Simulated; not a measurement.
Results of a calculation; reference values are marked as such.
W+, 73 electrons, occupied as [Kr] 4d10 4f14 5s2 5p4 5d6 6s1 (not the ground configuration). Code: a radial shooting solver on a logarithmic mesh with Libxc functionals. Model: scalar-relativistic Kohn-Sham, AM05, spin-polarised, spherical densities, finite nucleus; open shells are filled with parallel spins first (spin-orbit coupling, left out, can overturn this in heavy ions); Fermi nuclear charge, rms radius 5.3658 fm.

Unscreened Slater integrals over Kohn-Sham orbitals (cm^-1). They are taken over the spin-up orbitals. Empty in this configuration: 6p.

F0(6s,6s): 70690
F0(6s,5d): 81913
G2(6s,5d): 22513
F0(6s,4f): 92669
G3(6s,4f): 2961.6
F0(6s,5p): 87447
G1(6s,5p): 7007.0
F0(6s,6p): 60561
G1(6s,6p): 36634
F0(5d,5d): 109770
F2(5d,5d): 56487
F4(5d,5d): 37109
F0(5d,4f): 142700
F2(5d,4f): 32833
F4(5d,4f): 15423
G1(5d,4f): 12659
G3(5d,4f): 11018
G5(5d,4f): 8583.1
F0(5d,5p): 127810
F2(5d,5p): 61387
G1(5d,5p): 72251
G3(5d,5p): 44504
F0(5d,6p): 66294
F2(5d,6p): 22655
G1(5d,6p): 12005
G3(5d,6p): 9331.5
F0(4f,4f): 333790
F2(4f,4f): 161060
F4(4f,4f): 101540
F6(4f,4f): 73195
F0(4f,5p): 195950
F2(4f,5p): 63044
G2(4f,5p): 28011
G4(4f,5p): 22593
F0(4f,6p): 72175
F2(4f,6p): 7404.6
G2(4f,6p): 1834.9
G4(4f,6p): 1669.9
F0(5p,5p): 160380
F2(5p,5p): 86471
F0(5p,6p): 69192
F2(5p,6p): 15406
G0(5p,6p): 2806.0
G2(5p,6p): 3772.8
F0(6p,6p): 54310
F2(6p,6p): 29339

Derived for the open shells (J is the average intra-shell exchange parameter used in DFT+U). 5p: J = F2/5 = 17290 cm^-1. 5d: Racah B = F2/49 - 5 F4/441 = 732.1 cm^-1, C = 35 F4/441 = 2945 cm^-1, C/B = 4.02, F4/F2 = 0.657, J = (F2 + F4)/14 = 6685 cm^-1.

The run behind this needed 0.41 s (wall time) on one thread (processor not recorded).
